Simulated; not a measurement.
A set of 12 reactions (hydrolysis), with CCSD(T)/CBS values in kJ/mol:

| reaction | ΔE |
| --- | --- |
| `[CH3][V]([NH2])(=[O])[F]` + H₂O → `[CH3][V](=[O])([OH])[F]` + NH₃ | -17.3 |
| `[SiH3]/C=C(\[SiH3])Cl` + H₂O → `O/C([SiH3])=C/[SiH3]` + HCl | 11.6 |
| `CNC([SiH3])S` + H₂O → `CNC(O)S` + SiH₄ | 51.7 |
| `CC(C)[O][Cd][NH2]` + H₂O → `CC(C)[O][Cd][OH]` + NH₃ | -9.4 |
| `C=C[SiH](Cl)C=C` + H₂O → `C=C[SiH](O)Cl` + `C=C` | -94.7 |
| `[SiH3][O][Al]([SH])[Cl]` + H₂O → `[OH][Al]([SH])[Cl]` + `O[SiH3]` | 25.8 |
| `[SiH3][CH2][GeH2][PH2]` + H₂O → `[OH][GeH2][CH2][SiH3]` + PH₃ | 2.5 |
| `B/C=C/O[SiH3]` + H₂O → `B/C=C/O` + `O[SiH3]` | -9.4 |
| `F[SiH](S)I` + H₂O → `O[SiH](F)S` + HI | -24.8 |
| `[CH3][Al]([AlH2])[CH2]Cl` + H₂O → `[CH3][Al]([OH])[AlH2]` + `CCl` | -127.7 |
| `[CH3][SnH]([CH3])[CH3]` + H₂O → `[CH3][SnH]([CH3])[OH]` + CH₄ | -46.4 |
| `[NH2][Ti]([NH2])([OH])[OH]` + H₂O → `[NH2][Ti]([OH])([OH])[OH]` + NH₃ | -53.3 |

Computed with an electronic-structure code on PBE0-D4/def2-TZVP structures; ΔE is electronic, products minus reactants. CCSD(T)/CBS adds triple-zeta CCSD(T) − MP2 to the extrapolated MP2 energy (def2 sets, frozen cores). This one scheme is used for every species. Double bonds are as drawn, so ΔE can hold a change between cis and trans. DFT in def2-TZVPP. B3LYP here is the variant with VWN-RPA as its local correlation; programs differ in this. def2 core potentials past Kr. For Cd, Ge, I, Sn, Ti, V outer-core shells are correlated without core-valence functions, which leaves a few kJ/mol of doubt a bond. Scalar relativity is left out up to krypton. One conformer a species, not always the lowest. Close contacts that the SMILES don't draw, and that count in the energies: Cl···Al 2.50 Å in `[CH3][Al]([AlH2])[CH2]Cl`.

(1) Give the mean, mean absolute and largest difference (level minus CCSD(T)/CBS, kJ/mol) for: r2SCAN-D4, B3LYP-D4, ωB97X-V, ωB97M-V, B2PLYP, PBE, r2SCAN, B3LYP, MP2/def2-TZVPP, SCS-MP2/def2-TZVPP, CCSD(T)/def2-TZVPP, HF/def2-QZVPP, MP2/def2-QZVPP, SCS-MP2/def2-QZVPP. (Best estimate.)

The largest T1 diagnostic in the set is 0.032, for `[CH3][V]([NH2])(=[O])[F]` (customary mark 0.02).

CCSD(T)/CBS is a level of theory with its own doubt, and the functionals carry their triple-zeta basis error, so these figures describe this set and don't rank the functionals.

## Answers

(1) Computed: 
```csv
level,mean,mean absolute,largest
r2SCAN-D4,-7.4,7.4,-13.2
B3LYP-D4,-6.0,6.0,-11.2
ωB97X-V,-8.0,8.0,-14.5
ωB97M-V,-5.8,5.8,-10.2
B2PLYP,-8.7,8.7,-13.8
PBE,-5.9,6.7,-16.0
r2SCAN,-8.5,8.5,-15.0
B3LYP,-11.8,11.8,-21.7
MP2/def2-TZVPP,-0.2,2.4,5.8
SCS-MP2/def2-TZVPP,-4.6,4.8,-10.8
CCSD(T)/def2-TZVPP,-3.5,4.1,-11.5
HF/def2-QZVPP,-16.6,17.1,-28.0
MP2/def2-QZVPP,1.8,2.6,6.6
SCS-MP2/def2-QZVPP,-2.8,3.0,-8.4
```

Wall times of runs on species here (2 to 15 atoms): PBE0-D4/def2-TZVPP single point (34 runs), 0.2 to 13 s each on 2 to 4 threads, plus one NVIDIA H100 GPU for 3 of the runs; B97M-V/def2-TZVPP single point (27 runs), 0.55 to 15 s each on 2 to 4 threads, plus one NVIDIA H100 GPU for 2 of the runs; MP2/def2-QZVPP single point (24 runs), 4.3 to 47 s each on 2 to 4 threads, plus one NVIDIA H100 GPU for 3 of the runs; PBE0-D4/def2-TZVP vibrational analysis (27 runs), 0.8 s to 3.5 min each on 2 to 4 threads, plus one NVIDIA H100 GPU for 2 of the runs. They ran on various AMD EPYC, Arm Neoverse and Intel Xeon processors (where recorded). Some hosts and some GPUs were shared, and the program was a development build.
